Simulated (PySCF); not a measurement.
From one molecule to another.

First species: C3H2FN.
Numbering: `[CH2:1]=[C:2]([F:3])[C:4]#[N:5]` (hydrogens: H6, H7 on C1)

Second species: C5H9BrO2.
Geometry (PBE0-D3(BJ)/def2-SVP, Å), atoms numbered from 1 in this order:
```xyz
17
C5H9BrO2 angstrom
C     -1.7440    0.1016    2.1372
O     -1.2344   -1.0380    1.4983
C     -1.4278   -1.0437    0.1264
O     -0.7092   -0.0581   -0.5389
C      0.6825   -0.2476   -0.4880
C      1.3485    0.9149   -1.1423
C      2.6604    1.0960   -1.2756
Br     3.9291   -0.1352   -0.6301
H     -1.5269    0.0064    3.2096
H     -2.8403    0.1830    2.0031
H     -1.2809    1.0281    1.7564
H     -2.4881   -0.8606   -0.1319
H     -1.1277   -2.0522   -0.2143
H      1.0290   -0.3512    0.5581
H      0.9676   -1.1914   -0.9998
H      0.6806    1.6821   -1.5491
H      3.1051    1.9635   -1.7651
```

Levels: B3LYP/def2-SVPD for dipole moment, HOMO energy, LUMO energy, HOMO–LUMO gap, static isotropic polarisability and electronic spatial extent ⟨r²⟩ about the centre of nuclear charge; TDDFT B3LYP/def2-SVPD for lowest singlet excitation; PBE0-D3(BJ)/def2-SVP for rotational constant A and rotational constant C. Geometries: PBE0-D3(BJ)/def2-SVP. All species are isolated and taken at one optimised geometry, non-relativistic unless stated. Electronic properties by PySCF.

The conformers computed, where there is a choice (atom-mapped SMILES and torsion angles):
- `[CH3:1][O:2][CH2:3][O:4][CH2:5]/[CH:6]=[CH:7]\[Br:8]`: C1–O2–C3–O4 67°, O2–C3–O4–C5 67°, C3–O4–C5–C6 -176°, O4–C5–C6–C7 179°

| property | column X | column Y |
| --- | --- | --- |
| dipole moment | 1.49 D | 3.43 D |
| HOMO energy | -6.98 eV | -8.33 eV |
| LUMO energy | -0.52 eV | -2.13 eV |
| HOMO–LUMO gap | 6.46 eV | 6.20 eV |
| lowest singlet excitation | 5.64 eV | 6.24 eV |
| static isotropic polarisability | 94.9 au | 42.6 au |
| electronic spatial extent ⟨r²⟩ about the centre of nuclear charge | 2415 bohr² | 381 bohr² |
| rotational constant A | 3.347 GHz | 10.654 GHz |
| rotational constant C | 0.429 GHz | 3.021 GHz |

Which column belongs to which species?

Column X is the second species and column Y the first. The first has 7 atoms and 36 electrons, the second 17 and 90.

How does each property change from the first species to the second?

dipole moment -1.94 D; HOMO energy +1.35 eV; LUMO energy +1.61 eV; HOMO–LUMO gap +0.26 eV; lowest singlet excitation -0.60 eV; static isotropic polarisability +52.3 au; electronic spatial extent ⟨r²⟩ about the centre of nuclear charge +2034 bohr²; rotational constant A -7.307 GHz; rotational constant C -2.592 GHz.

On the first: S1 lies 0.04 eV above the HOMO–LUMO gap; its leading configuration is HOMO→LUMO, weight 0.89. The principal polarisabilities are 27.9, 38.1 and 61.8 au; their mean is the isotropic value.

On the second: A dipole of 1.49 D is allowed in C1, and pure rotational transitions are dipole-allowed. No computed singlet falls in the visible range (750 to 380 nm, 1.65 to 3.26 eV); S1 lies 2.38 eV above its blue end. Relativistic effects, spin–orbit coupling among them, are left out although an element past zinc is present.

Wall time of the runs with 7 to 17 atoms in the input: TDDFT B3LYP/def2-SVPD (2 runs), 20 s to 1.7 min each; PBE0-D3(BJ)/def2-SVP geometry optimisation (2 runs), 13 s to 3 min each. They ran on one thread (processor not recorded). Each time covers all that its run computed.
